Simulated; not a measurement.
Results of a calculation; reference values are marked as such.
Os4+, configuration [Xe] 4f14 5d4.

Code: a radial shooting solver on a logarithmic mesh with Libxc functionals. Model: Dirac Kohn-Sham, PBEsol, spin-unpolarised, spherical densities, finite nucleus; open shells are shared between the two j in proportion to 2j + 1; Fermi nuclear charge, rms radius 5.4126 fm.

Energy parts (eV):
total: -469943.04
kinetic: 533123.33
electron-nucleus: -1174112.51
Hartree: 180145.35
exchange-correlation: -9099.20

Orbitals (lengths in bohr, moments of r in powers of bohr; <r^-3> diverges for s and p1/2; r(max) is where P^2 peaks):
| orbital | occ. | eigenvalue (eV) | <r^-3> | <1/r> | r(max) |
|---|---|---|---|---|---|
| 1s1/2 | 2 | -73755.12 | - | 90.38 | 0.01103 |
| 2s1/2 | 2 | -12875.29 | - | 22.08 | 0.06362 |
| 2p1/2 | 2 | -12333.13 | - | 22.05 | 0.04711 |
| 2p3/2 | 4 | -10802.84 | 17910 | 18.31 | 0.05416 |
| 3s1/2 | 2 | -3031.215 | - | 8.107 | 0.1791 |
| 3p1/2 | 2 | -2787.857 | - | 8.025 | 0.1674 |
| 3p3/2 | 4 | -2454.179 | 4095 | 7.054 | 0.1819 |
| 3d3/2 | 4 | -2045.033 | 711.3 | 6.950 | 0.1421 |
| 3d5/2 | 6 | -1972.721 | 599.0 | 6.724 | 0.1460 |
| 4s1/2 | 2 | -675.6292 | - | 3.418 | 0.4054 |
| 4p1/2 | 2 | -573.4043 | - | 3.309 | 0.4044 |
| 4p3/2 | 4 | -494.9318 | 964.1 | 2.970 | 0.4345 |
| 4d3/2 | 4 | -326.8472 | 148.1 | 2.760 | 0.4295 |
| 4d5/2 | 6 | -312.3081 | 122.0 | 2.680 | 0.4390 |
| 5s1/2 | 2 | -136.7857 | - | 1.358 | 0.9129 |
| 5p1/2 | 2 | -104.8888 | - | 1.236 | 0.9708 |
| 4f5/2 | 6 | -99.4481 | 23.67 | 2.261 | 0.4029 |
| 4f7/2 | 8 | -96.6347 | 22.53 | 2.228 | 0.4077 |
| 5p3/2 | 4 | -92.2139 | 153.9 | 1.120 | 1.050 |
| 5d3/2 | 1.6 | -49.0002 | 14.72 | 0.8525 | 1.278 |
| 5d5/2 | 2.4 | -47.5846 | 11.99 | 0.8292 | 1.311 |

The highest occupied level is 5d5/2 at -47.585 eV. The density falls to 0.001 e/bohr^3 at r = 3.18 bohr.

The run behind this took 0.17 s of wall time on one thread (processor not recorded).
